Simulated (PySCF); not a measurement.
A GIAO shielding run with PySCF 2.14.0 with density-fitted response routines (density fitting, non-relativistic, gas phase) on `O=CN[Si@H]1C[SiH2][SiH2][SiH2]1`, C$_{2}$H$_{11}$NOSi$_{4}$:

```
$ OMP_NUM_THREADS=1 python probes_run.py task.json out

{"job": {"kind": "nmr", "xc": "PBE0", "basis": "pcSseg-1"}, "charge": 0, "multiplicity": 1}
O      0.843045     0.516095     1.577548
C      1.948804     0.271861     1.132406
N      2.194435     0.119203    -0.160914
Si     0.808519     0.240974    -1.287630
C     -0.133783    -1.408440    -1.076232
Si    -1.218560    -1.519605     0.514217
Si    -2.018257     0.633722     0.867955
Si    -0.581972     1.909133    -0.458076
H      2.822473     0.170303     1.801316
H      3.140232    -0.077085    -0.441287
H      1.583033     0.215428    -2.542793
H      0.560388    -2.249012    -1.096638
H     -0.785009    -1.539630    -1.941305
H     -2.231628    -2.555427     0.233308
H     -0.393204    -2.103827     1.577528
H     -3.428249     0.764721     0.436829
H     -2.074380     1.029948     2.277481
H     -1.223966     2.597838    -1.599756
H      0.178275     2.993050     0.178580
```

Hardware: 1 thread of an Arm Neoverse V1, shared host. The job also computes population analyses, field gradients, ring-centre shieldings.

Q: How large is the calculation?

A: 94 electrons, 219 basis functions and 1229 auxiliary functions.

Q: How long does it take, and how much memory does it need?

A: 48 s of wall time, with 14 SCF cycles and 5 response iterations; peak memory 1 GiB. Times on a shared host scatter by some tens of per cent.
